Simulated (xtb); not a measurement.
C$_{2}$H$_{6}$Al$_{2}$F$_{4}$, singlet, from a rough starting geometry (GFN-xTB shapes and energies of metal compounds can be far from the true ones); xtb with GFN2-xTB.

Here is a job for xtb.
```
$ xtb mol.xyz --gfn 2 --opt vtight --json

# file mol.xyz
14

Al     1.22318923     0.05793518     0.01728077
Al    -1.28778660    -0.04732624     0.04206488
C      0.01692642     1.76376647    -0.02178088
H      1.00609848     2.16013219     0.21966505
H     -0.72993528     2.27306042     0.68601900
H     -0.24279430     2.19015892    -1.02807325
F      2.03383896    -0.00628192     1.48274574
F      2.09305737     0.03516281    -1.34091211
C     -0.03227519    -1.78002800     0.02226078
H     -0.95301792    -2.13991350     0.16204067
H      0.66838149    -2.25525121     0.71368892
H      0.31189384    -2.14969618    -1.00588625
F     -2.02179104    -0.04005980     1.48999767
F     -2.07416657    -0.07156953    -1.32184193
```

Output, abridged:

```
   ID    Z sym.   atoms
    1   13 Al     1, 2
    2    6 C      3, 9
    3    1 H      4-6, 10-12
    4    9 F      7, 8, 13, 14

           -------------------------------------------------
          |                Calculation Setup                |
           -------------------------------------------------

           -------------------------------------------------
          |                 G F N 2 - x T B                 |
           -------------------------------------------------

          ...................................................
          :                      SETUP                      :
          :.................................................:
          :  # basis functions                  50          :
          :  # atomic orbitals                  48          :
          :  # shells                           24          :
          :  # electrons                        48          :
          :  max. iterations                   250          :
          :  Hamiltonian                  GFN2-xTB          :
          :  restarted?                      false          :
          :  GBSA solvation                  false          :
          :  PC potential                    false          :
          :  electronic temp.          300.0000000     K    :
          :  accuracy                    1.0000000          :
          :  -> integral cutoff          0.2500000E+02      :
          :  -> integral neglect         0.1000000E-07      :
          :  -> SCF convergence          0.1000000E-05 Eh   :
          :  -> wf. convergence          0.1000000E-03 e    :
          :  Broyden damping             0.4000000          :
          :  net charge                          0          :
          :  unpaired electrons                  0          :
          ...................................................

 iter      E             dE          RMSdq      gap      omega  full diag
   1    -28.8293152 -0.288293E+02  0.975E+00    6.81       0.0  T
   2    -28.9083853 -0.790701E-01  0.488E+00    6.49       1.0  T
   3    -28.9275275 -0.191422E-01  0.292E+00    6.48       1.0  T
   4    -28.9305810 -0.305350E-02  0.203E+00    6.47       1.0  T
   5    -28.9322179 -0.163689E-02  0.396E-01    6.55       1.0  T
   6    -28.9326156 -0.397755E-03  0.249E-01    6.49       1.0  T
   7    -28.9327607 -0.145053E-03  0.754E-02    6.51       1.0  T
   8    -28.9327607 -0.363533E-07  0.421E-02    6.52       1.0  T
   9    -28.9327623 -0.155605E-05  0.369E-02    6.51       1.0  T
  10    -28.9327643 -0.198764E-05  0.105E-02    6.52       2.5  T
  11    -28.9327645 -0.203852E-06  0.420E-03    6.52       6.4  T
  12    -28.9327645 -0.984317E-08  0.298E-03    6.52       9.0  T
  13    -28.9327645 -0.165977E-07  0.244E-04    6.52     109.6  T
  14    -28.9327645 -0.456097E-10  0.117E-04    6.52     228.5  T

   *** convergence criteria satisfied after 14 iterations ***

         :::::::::::::::::::::::::::::::::::::::::::::::::::::
         ::                     SUMMARY                     ::
         :::::::::::::::::::::::::::::::::::::::::::::::::::::
         :: total energy             -28.741188516009 Eh    ::
         :: gradient norm              0.155823904089 Eh/a0 ::
         :: HOMO-LUMO gap              6.517742614972 eV    ::
         ::.................................................::
         :: SCC energy               -28.932732812199 Eh    ::
         :: -> isotropic ES            0.122788457483 Eh    ::
         :: -> anisotropic ES          0.003677821677 Eh    ::
         :: -> anisotropic XC          0.003869188127 Eh    ::
         :: -> dispersion             -0.008228000793 Eh    ::
         :: repulsion energy           0.191544296190 Eh    ::
         :: add. restraining           0.000000000000 Eh    ::
         :: total charge              -0.000000000000 e     ::
         :::::::::::::::::::::::::::::::::::::::::::::::::::::

      -----------------------------------------------------------
     |                   =====================                   |
     |                        A N C O P T                        |
     |                   =====================                   |
     |               Approximate Normal Coordinate               |
     |                Rational Function Optimizer                |
      -----------------------------------------------------------
      -----------------------------------------------------------
     |                   =====================                   |
     |                        A N C O P T                        |
     |                   =====================                   |
     |               Approximate Normal Coordinate               |
     |                Rational Function Optimizer                |
      -----------------------------------------------------------

          ...................................................
          :                      SETUP                      :
          :.................................................:
          :   optimization level         verytight          :
          :   max. optcycles                   280          :
          :   ANC micro-cycles                  20          :
          :   degrees of freedom                36          :
          :.................................................:
          :   RF solver                   davidson          :
          :   write xtbopt.log                true          :
          :   linear?                        false          :
          :   energy convergence         0.1000000E-06 Eh   :
          :   grad. convergence          0.2000000E-03 Eh/α :
          :   maxmium RF displ.          1.0000000          :
          :   Hlow (freq-cutoff)         0.1000000E-01      :
          :   Hmax (freq-cutoff)         5.0000000          :
          :   S6 in model hess.         20.0000000          :
          ...................................................

[...]
 * total energy  :   -28.7583087 Eh     change       -0.4649407E-05 Eh
 * total energy  :   -28.7583134 Eh     change       -0.4719395E-05 Eh
 * total energy  :   -28.7583167 Eh     change       -0.3326590E-05 Eh
 * total energy  :   -28.7583192 Eh     change       -0.2463876E-05 Eh
 * total energy  :   -28.7583206 Eh     change       -0.1377272E-05 Eh
 * total energy  :   -28.7583217 Eh     change       -0.1087977E-05 Eh
 * total energy  :   -28.7583224 Eh     change       -0.7574012E-06 Eh
 * total energy  :   -28.7583230 Eh     change       -0.5165666E-06 Eh
 * total energy  :   -28.7583234 Eh     change       -0.4139663E-06 Eh
 * total energy  :   -28.7583237 Eh     change       -0.3673166E-06 Eh
 * total energy  :   -28.7583240 Eh     change       -0.2234773E-06 Eh
 * total energy  :   -28.7583240 Eh     change       -0.8216055E-07 Eh
   *** GEOMETRY OPTIMIZATION CONVERGED AFTER 34 ITERATIONS ***
         :: total energy             -28.758324037980 Eh    ::
[...]
         :: total charge              -0.000000000000 e     ::
         :::::::::::::::::::::::::::::::::::::::::::::::::::::

           -------------------------------------------------
          |                Property Printout                |
           -------------------------------------------------

    * Orbital Energies and Occupations

         #    Occupation            Energy/Eh            Energy/eV
      -------------------------------------------------------------
         1        2.0000           -0.8071227             -21.9629
       ...           ...                  ...                  ...
        12        2.0000           -0.5090556             -13.8521
        13        2.0000           -0.5075710             -13.8117
        14        2.0000           -0.5061624             -13.7734
        15        2.0000           -0.5022832             -13.6678
        16        2.0000           -0.5013713             -13.6430
        17        2.0000           -0.4960294             -13.4976
        18        2.0000           -0.4949846             -13.4692
        19        2.0000           -0.4932491             -13.4220
        20        2.0000           -0.4920199             -13.3885
        21        2.0000           -0.4913989             -13.3716
        22        2.0000           -0.4910015             -13.3608
        23        2.0000           -0.4633250             -12.6077
        24        2.0000           -0.4305117             -11.7148 (HOMO)
        25                         -0.2032520              -5.5308 (LUMO)
        26                         -0.1580624              -4.3011
        27                         -0.1337138              -3.6385
        28                         -0.1140414              -3.1032
        29                         -0.0931801              -2.5356
        30                         -0.0766538              -2.0859
        31                         -0.0188447              -0.5128
        32                         -0.0113858              -0.3098
        33                          0.0005562               0.0151
        34                          0.0145883               0.3970
        35                          0.1038547               2.8260
       ...                                ...                  ...
        48                          1.4639290              39.8355
      -------------------------------------------------------------
                  HL-Gap            0.2272597 Eh            6.1841 eV
             Fermi-level           -0.3168819 Eh           -8.6228 eV

     #   Z          covCN         q      C6AA      α(0)
     1  13 Al       3.957     0.456    91.459    19.488
     2  13 Al       3.954     0.456    91.456    19.487
     3   6 C        4.312    -0.214    24.636     7.049
     4   1 H        1.048     0.130     1.529     1.931
     5   1 H        0.925     0.105     1.743     2.065
     6   1 H        0.924     0.102     1.770     2.080
     7   9 F        0.672    -0.287    12.195     4.122
     8   9 F        0.672    -0.291    12.236     4.129
     9   6 C        4.312    -0.214    24.636     7.049
    10   1 H        1.045     0.130     1.530     1.932
    11   1 H        0.925     0.105     1.743     2.064
    12   1 H        0.924     0.102     1.769     2.080
    13   9 F        0.672    -0.287    12.195     4.122
    14   9 F        0.672    -0.291    12.236     4.129

 Mol. C6AA /au·bohr⁶  :       2447.890377
 Mol. C8AA /au·bohr⁸  :     100629.307211
 Mol. α(0) /au        :         81.729827

Wiberg/Mayer (AO) data.
largest (>0.10) Wiberg bond orders for each atom

 ---------------------------------------------------------------------------
     #   Z sym  total        # sym  WBO       # sym  WBO       # sym  WBO
 ---------------------------------------------------------------------------
     1  13 Al   3.954 --     8 F    1.167     7 F    1.165     9 C    0.687
                             3 C    0.432     2 Al   0.192     4 H    0.102
     2  13 Al   3.954 --    14 F    1.167    13 F    1.165     3 C    0.687
                             9 C    0.432     1 Al   0.192    10 H    0.102
     3   6 C    3.941 --     6 H    0.912     5 H    0.889     4 H    0.831
                             2 Al   0.687     1 Al   0.432
     4   1 H    0.983 --     3 C    0.831     1 Al   0.102
     5   1 H    0.989 --     3 C    0.889
     6   1 H    0.990 --     3 C    0.912
     7   9 F    1.256 --     1 Al   1.165
     8   9 F    1.251 --     1 Al   1.167
     9   6 C    3.941 --    12 H    0.912    11 H    0.889    10 H    0.831
                             1 Al   0.687     2 Al   0.432
    10   1 H    0.983 --     9 C    0.831     2 Al   0.102
    11   1 H    0.989 --     9 C    0.889
    12   1 H    0.990 --     9 C    0.912
    13   9 F    1.256 --     2 Al   1.165
    14   9 F    1.251 --     2 Al   1.167
 ---------------------------------------------------------------------------

Topologies differ in total number of bonds
Writing topology from bond orders to xtbtopo.mol

molecular dipole:
                 x           y           z       tot (Debye)
 q only:        0.001       0.000      -0.240
   full:        0.001       0.000      -0.267       0.678
molecular quadrupole (traceless):
                xx          xy          yy          xz          yz          zz
 q only:      -11.261      -1.161      15.908      -0.013      -0.011      -4.647
  q+dip:      -13.796      -0.887      19.160      -0.016      -0.012      -5.364
   full:      -12.980      -2.089      20.383      -0.010      -0.016      -7.403

optimized geometry written to: xtbopt.xyz

           -------------------------------------------------
          | TOTAL ENERGY              -28.758324037980 Eh   |
          | GRADIENT NORM               0.000050006656 Eh/α |
          | HOMO-LUMO GAP               6.184052223985 eV   |
           -------------------------------------------------
```
